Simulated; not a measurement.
Harmonic frequencies (cm⁻¹) at PBE0-D4/def2-TZVP from the program: 75, 131, 233, 338, 370, 393, 511, 562, 576, 676, 738, 863, 1932, 2145, 2162.

Task: Which molecule is it?
A. `[Cl][SnH]1[O][GeH2]1`
B. `S=[CH][SbH2]`
C. `FB1B[SiH2]1`
D. `[SiH3]NPS`

Result: A.

Wall times of runs on species here: PBE0-D4/def2-TZVP vibrational analysis (4 runs), 57 s to 3.3 min each. They ran on 2 to 4 threads of various AMD EPYC and Arm Neoverse processors (where recorded). Some shared hosts; development build.
